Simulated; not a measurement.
# What each rung costs, and what it gives

Saddle point of CH₆AlNO, singlet (CH₆AlNO ([CH3][NH][AlH][OH]) → CH₅N ([CH3][NH2]) + AlHO ([O][AlH]) (still joined by a long Al–N bond); bonds formed: N2–H5; bonds broken: O4–H5; bonds weakened to dative contacts: Al1–N2), PBE0-D4/def2-TZVP structure:

Al1  (-0.921, -0.076, 1.474)
N2  (0.516, 0.066, 0.174)
C3  (0.366, -0.245, -1.245)
O4  (-0.945, 1.570, 1.418)
H5  (0.079, 1.132, 0.528)
H6  (-1.509, -1.420, 2.042)
H7  (1.472, -0.071, 0.479)
H8  (1.086, 0.308, -1.854)
H9  (0.489, -1.312, -1.445)
H10  (-0.634, 0.049, -1.571)
(Å)

Barriers are electronic and count from the start structure reached by relaxing down the imaginary mode.

Computed with an electronic-structure code (basis: as named in each row); correlated methods freeze the cores. B3LYP uses VWN-RPA correlation. Extrapolation: Hartree–Fock as exp(−7.88 √X), correlation as X^−2.97.

Times are rough, for one single point on 4 threads of a shared host (Arm Neoverse V1).

The estimate by CCSD(T) at an estimated basis limit (MP2 extrapolated from triple and quadruple zeta, plus CCSD(T) − MP2 in triple zeta) is 51.36 kcal/mol.

```tsv
method	basis	time (s)	barrier (kcal/mol)	method less estimate
HF	STO-3G	under 1	88.48	37.12
PBE-D4	STO-3G	under 1	33.64	-17.72
SPW92	def2-SVP	under 1	37.85	-13.51
B3LYP-D4	6-31G	under 1	47.22	-4.14
PBE-D4	def2-SVP	under 1	41.16	-10.21
PBE0-D4	def2-SVP	under 1	47.82	-3.54
SPW92	def2-TZVPP	under 1	40.14	-11.22
PBE-D4	def2-TZVPP	1	43.20	-8.17
BLYP-D4	def2-TZVPP	1	45.45	-5.91
B3LYP-D4	def2-TZVPP	2	50.04	-1.32
BHLYP-D4	def2-TZVPP	2	56.45	5.08
PBE0-D4	def2-TZVPP	2	49.02	-2.34
CCSD(T)	def2-SVP	2	50.94	-0.42
CAM-B3LYP-D4	def2-TZVPP	2	51.61	0.25
wB97M-V	def2-SVP	3	50.04	-1.32
r2SCAN-D4	def2-TZVPP	3	47.77	-3.59
r2SCAN0-D4	def2-TZVPP	3	51.77	0.41
B2PLYP	def2-TZVPP	4	49.87	-1.49
PBE-QIDH	def2-TZVPP	4	51.25	-0.12
wB97X-V	def2-TZVPP	5	51.75	0.39
wB97M-V	def2-TZVPP	6	51.23	-0.13
RPA on PBE	def2-TZVPP	6	49.63	-1.73
B97M-V	def2-TZVPP	8	51.78	0.41
MP2	def2-QZVPP	15	49.33	-2.03
CCSD(T)	def2-TZVPP	60	51.25	-0.11
```

All methods are single points on the PBE0-D4 structures.

No T1 diagnostic of these runs exceeds 0.022.

Labels in which every atom is bracketed show which atoms are joined, not bond orders.
